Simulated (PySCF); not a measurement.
**$^{29}$Si chemical shifts**

Calculated, not measured (PySCF): geometry from GFN2-xTB, GIAO PBE0/pcSseg-1 shieldings. Relativity neglected, a single conformation, equivalent nuclei averaged, no solvent model.

Shieldings were converted by a linear fit to measured shifts: $^{29}$Si: δ = 279.94 − 0.822σ (rms 8.9 ppm, 72 shifts, 25.8 ppm with the 6 outliers that the fit left out vs TMS, solution or neat liquid). A few per cent of atoms miss by over 2 rms, more outside the fitted compound classes.

Problem. Give the $^{29}$Si shifts of `CC(C)O[Si@H](C)C=O`, `CO[C@@H]([SiH3])OC1CC1`, `CO[C@H]1C[Si@H](OC)C1`, `CCOC[SiH]1COC1`, `CO[Si@H]1CCCOC1`.

Solution. 
| compound | environment | δ (ppm) |
| --- | --- | --- |
| CC(C)O[Si@H](C)C=O | silicon bonded to 2 C, O, H | -38.4 |
| CO[C@@H]([SiH3])OC1CC1 | silicon bonded to C, 3 H | -64.2 |
| CO[C@H]1C[Si@H](OC)C1 | silicon bonded to 2 C, O, H, in a 4-membered ring | -4.8 |
| CCOC[SiH]1COC1 | silicon bonded to 3 C, H, in a 4-membered ring | -5.9 |
| CO[Si@H]1CCCOC1 | silicon bonded to 2 C, O, H, in a 6-membered ring | -24.2 |

Problem. Order these by $^{29}$Si shift, lowest first.
A. C[C@H]([SiH3])OC(F)(F)F
B. C=C[Si@H](O)N(C)CCN
C. COC[C@H]1CC[SiH2]O1

Solution. A (-59.4 ppm, silicon bonded to C, 3 H), B (-30.8 ppm, silicon bonded to C, N, O, H), C (-8.1 ppm, silicon bonded to C, O, 2 H, in a 5-membered ring).

Timing: 8 timed runs behind this (PBE0/pcSseg-1 NMR shielding; inputs of 15 to 23 atoms) took 37 to 88 s of wall time each (median 54 s), on one thread of Arm Neoverse N1 or Arm Neoverse V1. The hosts were shared with other jobs, which can slow a run.
